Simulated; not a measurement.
The numbers below are computed, except where a source is named.
Hs-, configuration [Rn] 5f14 6d7 7s2.

Code: a radial shooting solver on a logarithmic mesh with Libxc functionals. Model: scalar-relativistic Kohn-Sham, PBEsol, spin-polarised, spherical densities, point nucleus; open shells are filled with parallel spins first (spin-orbit coupling, left out, can overturn this in heavy ions); hard spherical wall at 2.5 bohr.

Energy parts (eV):
| part | energy |
|---|---|
| total | -1159381.53 |
| kinetic | 1509899.59 |
| electron-nucleus | -3075415.36 |
| Hartree | 423326.28 |
| exchange-correlation | -17192.03 |

Orbitals (lengths in bohr, moments of r in powers of bohr):
orbital,occ.,eigenvalue (eV),<r^4>
1s up,1,-175046.8,7.701e-08
1s down,1,-175046.8,7.701e-08
2s up,1,-34960.08,9.629e-06
2s down,1,-34959.95,9.629e-06
2p up,3,-26760.28,0.00001108
2p down,3,-26760.15,0.00001108
3s up,1,-9221.220,0.0003421
3s down,1,-9221.162,0.0003421
3p up,3,-7025.487,0.0004878
3p down,3,-7025.428,0.0004878
3d up,5,-5619.869,0.0003894
3d down,5,-5619.770,0.0003894
4s up,1,-2532.268,0.006459
4s down,1,-2532.150,0.006459
4p up,3,-1822.494,0.01021
4p down,3,-1822.386,0.01021
4d up,5,-1287.279,0.01244
4d down,5,-1287.152,0.01244
4f up,7,-774.9099,0.01166
4f down,7,-774.7882,0.01166
5s up,1,-586.8492,0.09706
5s down,1,-586.5712,0.09708
5p up,3,-354.1076,0.1762
5p down,3,-353.8611,0.1762
5d up,5,-163.4974,0.3201
5d down,5,-163.2519,0.3189
6s up,1,-55.5021,2.034
6s down,1,-54.4956,2.002
6p up,3,0.2270,4.213
6p down,3,1.8917,4.169
5f up,7,9.9007,1.082
5f down,7,10.4310,1.053
6d up,5,47.6267,6.898
6d down,2,49.6375,6.879
7s up,1,64.6900,9.608
7s down,1,66.4291,9.637
6f up,0,98.7014,9.175
6f down,0,100.6040,9.205
7p up,0,104.9812,9.889
7p down,0,106.4524,9.927
7d up,0,157.2432,9.436
7d down,0,158.6508,9.449

The highest occupied level is 7s down at 66.429 eV. Spin moment in Bohr magnetons: 3. The pressure on the wall is 6430 GPa. The density falls to 0.001 e/bohr^3 at r = 2.45 bohr. Summed over all electrons, <r^2> = 56.54 bohr^2, which gives a Langevin (diamagnetic) susceptibility term of -44.8 x 10^-6 cm^3/mol.

Run time: the run behind this took 0.5 s (wall time) on one thread (processor not recorded).
